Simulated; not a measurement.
Species: Lv I. Configuration: [Rn] 5f14 6d9.5 7s2 7p4.5 (fractional occupations, a model configuration). Method: scalar-relativistic Kohn-Sham, r2SCAN, spin-unpolarised, spherical densities, finite nucleus; meta-GGA in the generalised Kohn-Sham scheme; Fermi nuclear charge, rms radius 6.12 fm (estimated from 0.836 A^(1/3) + 0.57 fm); computed with a radial shooting solver on a logarithmic mesh with Libxc functionals.

Unscreened Slater integrals over Kohn-Sham orbitals (eV).

| integral | value |
|---|---|
| F0(7p,7p) | 8.3423 |
| F2(7p,7p) | 4.4883 |
| F0(7p,7s) | 9.7169 |
| G1(7p,7s) | 4.6006 |
| F0(7p,6d) | 10.287 |
| F2(7p,6d) | 3.4338 |
| G1(7p,6d) | 1.3776 |
| G3(7p,6d) | 1.1366 |
| F0(7p,6p) | 10.594 |
| F2(7p,6p) | 2.5370 |
| G0(7p,6p) | 0.37652 |
| G2(7p,6p) | 0.52850 |
| F0(7s,7s) | 12.585 |
| F0(7s,6d) | 14.250 |
| G2(7s,6d) | 4.6335 |
| F0(7s,6p) | 15.133 |
| G1(7s,6p) | 1.9130 |
| F0(6d,6d) | 17.600 |
| F2(6d,6d) | 9.4652 |
| F4(6d,6d) | 6.4197 |
| F0(6d,6p) | 19.744 |
| F2(6d,6p) | 10.012 |
| G1(6d,6p) | 11.477 |
| G3(6d,6p) | 7.2889 |
| F0(6p,6p) | 23.265 |
| F2(6p,6p) | 12.773 |

Derived for the open shells (J is the average intra-shell exchange parameter used in DFT+U). 6d: Racah B = F2/49 - 5 F4/441 = 0.1204 eV, C = 35 F4/441 = 0.5095 eV, C/B = 4.23, F4/F2 = 0.678, J = (F2 + F4)/14 = 1.135 eV. 7p: J = F2/5 = 0.8977 eV.

Time and hardware: the run behind this needed 0.23 s of wall time on one thread (processor not recorded).
